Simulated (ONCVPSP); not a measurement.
**PW91 ONCV dataset for cadmium (Cd), scalar-relativistic all-electron reference.**

```
Element                 : Cd (Z = 48)
Generator               : ONCVPSP 4.0.1
Type                    : optimised norm-conserving Vanderbilt (ONCV)
Functional              : PW91
Relativity              : scalar-relativistic
Frozen core             : [Ar] 3d10
Valence charge          : 20
Reference configuration : 4s2 4p6 4d10 5s2
Partial waves           : 4s+5s: rc 1.45 bohr, ncon 3, nbas 8, qcut 7.6 1/bohr, 2 projectors; 4p: rc 1.05 bohr, ncon 5, nbas 9, qcut 8.5 1/bohr, 2 projectors, debl 3.2 Ha; 4d: rc 1.15 bohr, ncon 4, nbas 7, qcut 7.5 1/bohr, 2 projectors, debl 1.9 Ha
Local potential         : polynomial inside 0.80 bohr (lpopt 5, dvloc0 4 Ha)
Core correction         : polynomial model core, fcfact 0.2
```

What the tests gave:

- Cutoffs needed: 173 Ha and 230 Ha (the cutoffs (Ha) at which the residual kinetic energy of the hardest occupied pseudo-wave falls to 1 and 0.1 mHa per electron)
- Ghost test: no bound ghost flagged; GHOST(+) flagged for s at 97.4 eV
- Largest excitation error: -13 meV (all-electron minus pseudo) for 4s2 4p6 4d9 5s0, out of 4 test configurations
- rms error of d²Exc/dni dnj: 4.21 mHa without and 1.74 mHa with the model core

Generation and tests took about 5.3 s on one core of a shared server CPU.
